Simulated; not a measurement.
The lithium ion Li2+, 1 electrons, occupied as 2s1 (not the ground configuration).

Method: Dirac Kohn-Sham, BLYP, spin-unpolarised, spherical densities, point nucleus; computed with a radial shooting solver on a logarithmic mesh with Libxc functionals.

Energy parts (eV):
part                   energy
total                 -30.193
kinetic                29.704
electron-nucleus      -60.322
Hartree                 6.117
exchange-correlation   -5.692

Orbitals (lengths in bohr, moments of r in powers of bohr; r(90%) holds 90 % of the orbital's charge):
\begin{tabular}{lrrrrrr}
orbital & occ. & eigenvalue (eV) & <r> & r(90%) & <r^2> & small-component weight \\ \hline
1s1/2 & 0 & -135.6550 & 0.5083 & 0.867 & 0.3337 & 1.13e-04 \\
2p1/2 & 0 & -31.4807 & 1.338 & 2.20 & 2.205 & 4.93e-05 \\
2p3/2 & 0 & -31.4731 & 1.339 & 2.20 & 2.206 & 4.93e-05 \\
2s1/2 & 1 & -25.6746 & 2.008 & 3.06 & 4.699 & 2.91e-05 \\
3d3/2 & 0 & -9.0310 & 3.700 & 5.64 & 15.81 & 1.23e-05 \\
3d5/2 & 0 & -9.0306 & 3.700 & 5.64 & 15.81 & 1.23e-05 \\
\end{tabular}

The highest occupied level is 2s1/2 at -25.675 eV. The configuration is held as typed, so some empty levels lie below it. The density falls to 0.001 e/bohr^3 at r = 3.22 bohr.

The calculation behind this took 0.03 s (wall time) on one thread (processor not recorded).
